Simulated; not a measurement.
Coulomb parameter of the 5f shell of the mendelevium ion Md2+ in the model configuration [Rn] 5f12 6d1, as a second difference U = [E(n + 0.5) + E(n - 0.5) - 2 E(n)] / (0.5)^2 with all orbitals relaxed. "Bare": the charge of the atom changes with n. "Screened": the 6d shell takes up the change at fixed total charge, which measures U(5f,5f) + U(6d,6d) - 2 U(5f,6d). All-electron calculation, Dirac Kohn-Sham, BLYP, spin-unpolarised, spherical densities, point nucleus; open shells are shared between the two j in proportion to 2j + 1. Program: a radial shooting solver on a logarithmic mesh with Libxc functionals.

| case | configuration | E - E(n) (eV) |
|---|---|---|
| start | [Rn] 5f12 6d1 | 0.000 |
| bare +0.5 | [Rn] 5f12.5 6d1 | -10.510 |
| bare -0.5 | [Rn] 5f11.5 6d1 | 14.168 |
| screened +0.5 | [Rn] 5f12.5 6d0.5 | -4.576 |
| screened -0.5 | [Rn] 5f11.5 6d1.5 | 5.401 |

U(bare) = 14.632 eV, U(screened by 6d) = 3.297 eV.

Run times: 5 timed runs behind this took 0.22 to 0.23 s of wall time each (median 0.22 s), on one thread (processor not recorded).
